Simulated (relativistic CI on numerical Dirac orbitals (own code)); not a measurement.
**Level scheme of No I**

Calculated at this level of theory: Dirac-Coulomb-Breit CI, KLI orbitals optimised for each configuration, a model potential for QED, valence Slater integrals scaled by 0.85, P86 correlation estimate, and configurations built on the next ion tied to the tabulated ionisation energy (semi-empirical) (own radial code, finite nucleus).

Configurations in the expansion (outside the closed core [Rn] 5f14): 7s², 7s7d, 7s8s, 7s8p, 7s7p, 7s8d, 7s9s, 7s7f, 7s8f, 7p², 6d², 7s6d, 7s6f, 6d7p, 7s9p, 7s5g, 7s9d, 7d², 6d7d. Levels of other configurations are missing.

```
No.  Configuration  Term  J  E (cm⁻¹)    %  Landé g  Lifetime (s)  jj configuration (%)
  1            7s²    ¹S  0       0.0   96                                  closed (96)
  2           7s7p   ³P°  0   18104.1   99                                7s 7p1/2 (99)
  3           7s7p   ³P°  1   19575.8   94    1.477      2.20e-07         7s 7p1/2 (81)
  4           7s7p   ³P°  2   23349.9   98    1.501      1.34e+00         7s 7p3/2 (98)
  5           7s7p   ¹P°  1   28807.4   84    1.019      2.47e-09         7s 7p3/2 (76)
  6           7s6d    ³D  1   29165.3   98    0.499      5.34e-08         7s 6d3/2 (98)
  7           7s6d    ³D  2   29256.8   98    1.168                       7s 6d3/2 (63)
  8           7s6d    ³D  3   29433.4   99    1.334                       7s 6d5/2 (99)
  9           7s6d    ¹D  2   31753.7   84    1.002                       7s 6d5/2 (56)
 10           7s8s    ³S  1   34608.7  100    2.001      1.10e-08           7s 8s (100)
 11           7s8s    ¹S  0   36081.6   97                                   7s 8s (97)
 12           7s8p   ³P°  0   40167.9  100               3.47e-08        7s 8p1/2 (100)
 13           7s8p   ³P°  1   40388.1   91    1.462                       7s 8p1/2 (88)
 14           7s8p   ³P°  2   41202.5   98    1.501                       7s 8p3/2 (98)
 15           7s8p   ¹P°  1   42118.3   85    1.037      6.51e-09         7s 8p3/2 (84)
 16           7s7d    ³D  1   42691.6   99    0.500      3.50e-08         7s 7d3/2 (99)
 17           7s7d    ³D  2   42710.8   96    1.161      3.87e-08         7s 7d3/2 (76)
 18           7s7d    ³D  3   42818.5   99    1.334      9.60e-08         7s 7d5/2 (99)
 19           7s7d    ¹D  2   43434.4   90    1.009      2.25e-08         7s 7d5/2 (73)
 20           7s9s    ³S  1   44072.8   99    1.998      1.85e-08            7s 9s (99)
 21           7s9s    ¹S  0   44242.0   44               6.42e-09          7p1/2^2 (45)
 22           7s9s    ¹S  0   44803.8   53               9.31e-09            7s 9s (53)
 23           7s6f   ¹F°  3   45417.5   73    1.022      4.43e-08         7s 6f7/2 (95)
 24           7s6f   ³F°  2   45419.7   94    0.669      5.71e-08         7s 6f5/2 (94)
 25           7s6f   ³F°  3   45484.5   74    1.062      3.65e-08         7s 6f5/2 (96)
 26           7s6f   ³F°  4   45490.7  100    1.251      1.01e-07        7s 6f7/2 (100)
 27           7s9p   ³P°  0   46225.5  100               1.79e-08        7s 9p1/2 (100)
 28           7s9p   ³P°  1   46290.1   86    1.433      1.67e-08         7s 9p1/2 (93)
 29           7s9p   ³P°  2   46653.9   98    1.490      1.13e-08         7s 9p3/2 (98)
 30           7s9p   ¹P°  1   46928.7   83    1.068      1.09e-08         7s 9p3/2 (91)
```

Energies count from the lowest computed level; ° marks odd parity; lifetimes are radiative, by E1, M1, E2, M2, E3 decay to levels of this space only; some are left blank where a channel outside the calculation adds to the decay or the decay crosses a small, uncertain gap. Filled j subshells are mostly left out of the jj labels.

The mean weight of the leading LS term, summed over parents, in these 30 levels is 90 %, and that of the leading jj configuration (from the same eigenvectors) 88 %.

Configurations that consist of the next ion and one excited electron were tied to the tabulated ionisation energy; Rydberg ones are usually within 1,000 to 3,000 cm⁻¹ and the lowest ones within about 6,000 (9,000 in d shells), while levels on excited terms of the next ion carry the error of that term, and the other configurations can be misplaced by 10,000 cm⁻¹ or more. Rates follow the energies as ν³ (E1, M1) or ν⁵ (E2), so rates, branching and lifetimes can be off by large factors. The fine structure of a lone outer electron comes out too small, for d and f at times inverted, and misplaced configurations move strength between like terms.

LS names give the leading component of a level, which can be under half, so a name can repeat, a term be missing and a line seem to break the LS rules.

The calculation behind this took 7.9 s of wall time on one thread (processor not recorded).
